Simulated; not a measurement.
Calculated with an electronic-structure code (gas phase, PBE0-D4/def2-TZVP geometries, no zero-point term in ΔE). CCSD(T)/CBS adds triple-zeta CCSD(T) − MP2 to the extrapolated MP2 energy (def2 sets, frozen cores). Functionals use def2-TZVPP. HSE06 is defined as in plane-wave codes. Each species was taken in one conformer, which may not be the lowest.

`CB(N)P` + `NCS` → `NCSP` + `CBN`  (cleavage of the P–B bond)

`CB(N)P`:

```xyz
11

C     0.879   -0.198   -1.129
B    -0.110    0.170    0.037
N     0.116    1.289    0.838
P    -1.732   -0.861    0.277
H     0.348   -0.351   -2.074
H     1.652    0.558   -1.295
H     1.383   -1.146   -0.911
H    -0.474    1.562    1.605
H     0.900    1.904    0.694
H    -1.834   -0.784    1.690
H    -1.127   -2.143    0.266
```

`NCS`:

```xyz
8

N     0.425   -0.071    1.054
C    -0.341   -0.346   -0.140
S    -1.080    1.144   -0.855
H     0.760   -0.934    1.466
H     1.229    0.505    0.843
H    -1.193   -0.975    0.129
H     0.202   -0.858   -0.943
H    -0.002    1.535   -1.553
```

`NCSP`:

```xyz
10

N    -0.293   -1.044    1.310
C     0.737   -0.878    0.342
S     1.025    0.828   -0.330
P    -0.836    1.101   -1.261
H    -1.207   -0.875    0.906
H    -0.173   -0.418    2.096
H     0.555   -1.538   -0.505
H     1.708   -1.135    0.771
H    -0.390    1.549   -2.531
H    -1.125    2.410   -0.798
```

`CBN`:

Cartesian coordinates in Å:
```
C -0.124 -1.140 -0.261
B -0.171 0.221 0.516
N 0.305 1.404 -0.042
H -1.132 -1.557 -0.360
H 0.445 -1.884 0.307
H 0.314 -1.073 -1.261
H -0.625 0.286 1.627
H 0.284 2.287 0.439
H 0.703 1.457 -0.965
```

```tsv
level	ΔE (kcal/mol)	difference from CCSD(T)/CBS
B97M-V	-3.7	-0.2
r2SCAN0-D4	-4.2	-0.7
ωB97M-V	-4.2	-0.7
PBE	-4.9	-1.4
r2SCAN	-4.8	-1.3
r2SCAN0	-4.2	-0.7
HSE06	-4.2	-0.7
BHLYP	-4.2	-0.7
HF/def2-SVP	-1.7	1.8
CCSD(T)/def2-TZVPP	-2.7	0.8
CCSD(T)/CBS	-3.5	0
```

Largest T1 diagnostic among the species: 0.013.

At CCSD(T), def2-SVP lies +3.3 kcal/mol from the extrapolated value and def2-TZVPP +0.8 kcal/mol. From PBE to PBE0 (25 % exact exchange), in def2-TZVPP and without D4, ΔE moves by +0.8 kcal/mol. Leaving LDA and LC-ωPBE aside and taking each functional with its dispersion term where it has one, the values, not all of them listed here, spread over 2.4 kcal/mol, from BLYP-D4 to ωB97X-V.

CCSD(T)/CBS has its own doubt, a few kJ/mol and more with outer-core shells, so smaller differences from it don't rank the levels.

Wall times of runs on species here (8 to 11 atoms): BLYP-D4/def2-TZVPP single point (4 runs), 1.4 to 3.1 s each; CCSD(T)/def2-SVP single point (4 runs), 1.1 to 4.5 s each; r2SCAN0-D4/def2-TZVPP single point (4 runs), 3 to 7.5 s each; B97M-V/def2-TZVPP single point (4 runs), 6 to 15 s each; PBE0-D4/def2-TZVP relaxation (4 runs), 11 to 50 s each; PBE0-D4/def2-TZVP vibrational analysis (4 runs), 53 s to 3.3 min each. They ran on 2 threads of Arm Neoverse V1 or Arm Neoverse V2 (where recorded). Some hosts were shared, and the program was a development build.
